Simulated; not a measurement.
Isolated molecules relaxed with PBE0-D4/def2-TZVP; ΔE leaves out vibrations. CCSD(T)/CBS is the MP2 limit (def2-TZVPP, def2-QZVPP) plus CCSD(T) − MP2 in def2-TZVPP, frozen cores. Functionals use def2-TZVPP. Each species was taken in one conformer, which may not be the lowest.

Consider the redistribution: `C=N[SiH](C)[SiH3]` + `CB[SiH3]` → `C[SiH]([SiH3])[SiH3]` + `C=NBC`.

```tsv
level	ΔE (kJ/mol)
PBE	-126.9
MP2/def2-TZVPP	-102.2
```

What does CCSD(T)/CBS give? (Best estimate.)

The calculation gave: -102.2 kJ/mol. The listed levels differ from it by -24.7, 0.0 kJ/mol.

Largest T1 diagnostic among the species: 0.014.

In def2-TZVPP, CCSD(T) changes the Hartree–Fock value by −19.7 kJ/mol (the triples alone add −3.4 kJ/mol) and MP2 changes it by −19.4 kJ/mol. From PBE to PBE0 (25 % exact exchange), in def2-TZVPP and without D4, ΔE moves by +8.3 kJ/mol.

CCSD(T)/CBS has its own doubt, a few kJ/mol and more with outer-core shells, so smaller differences from it don't rank the levels.

Wall-clock times of runs on species here: PBE0-D4/def2-TZVP vibrational analysis (3 runs), 61 s to 3.7 min each. They ran on 2 to 4 threads of Intel Xeon 6975P-C (where recorded). Some shared hosts; development build.
